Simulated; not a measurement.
Consider the redistribution: `C[SiH2]C[S][AlH2]` + `C[SiH](S)O[SiH3]` → `C[SiH]([AlH2])O[SiH3]` + `C[SiH2]CSS`.

Isolated molecules relaxed with PBE0-D4/def2-TZVP; ΔE leaves out vibrations. CBS: MP2 limit from def2 TZ/QZ plus the TZ coupled-cluster correction, frozen cores. DFT in def2-TZVPP. One conformer a species, not always the lowest.

| level | ΔE (eV) |
| --- | --- |
| PBE-D4 | 1.90 |
| PBE | 1.88 |
| HF/def2-TZVPP | 2.06 |
| CCSD(T)/def2-TZVPP | 2.13 |

Q: What does CCSD(T)/CBS give? (Best estimate.)

A: Computed: +2.12 eV. The listed levels differ from it by -0.22, -0.24, -0.06, 0.01 eV.

Largest T1 diagnostic among the species: 0.011.

In def2-TZVPP, CCSD(T) changes the Hartree–Fock value by +0.07 eV (the triples alone add +0.01 eV) and MP2 changes it by +0.23 eV. The D4 term adds +0.05 eV with B3LYP and +0.02 eV with PBE0; it sums over pairs of atoms, weighted by their polarisabilities, and B3LYP, whose exchange is more repulsive, gets the larger term.

B3LYP here is the variant with VWN-RPA as its local correlation; programs differ in this.

CCSD(T)/CBS has its own doubt, a few kJ/mol and more with outer-core shells, so smaller differences from it don't rank the levels.

Wall times of runs on species here (13 to 14 atoms): PBE-D4/def2-TZVPP single point (4 runs), 3.2 to 4.2 s each; CCSD(T)/def2-TZVPP single point (4 runs), 5.9 to 18 min each. They ran on 4 threads of Arm Neoverse V1 or Arm Neoverse V2. The hosts were shared with other jobs. The program was a development build.
